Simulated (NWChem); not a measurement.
```json
[
 {"": "A", "SMILES": "B(C)Br", "formula": "CH4BBr", "geometry optimised at": "PBE0/def2-SVP"},
 {"": "B", "SMILES": "OB(Cl)I", "formula": "BHOICl", "geometry optimised at": "PBE0/def2-SVP"},
 {"": "C", "SMILES": "C[Se][SiH3]", "formula": "CH6SeSi", "geometry optimised at": "PBE0/def2-SVP"},
 {"": "D", "SMILES": "[Zn]([SH])[SeH]", "formula": "ZnH2SeS", "geometry optimised at": "PBE0/def2-SVP"}
]
```

Q: Rank by vertical ionisation energy (ΔSCF), lowest first, as NWChem gives it at CAM-B3LYP/def2-SVP; def2 core potentials past Kr. Flexible species stand in one conformer each, which need not be the lowest.

A: C (8.77 eV), D (9.62 eV), B (9.95 eV), A (10.48 eV)
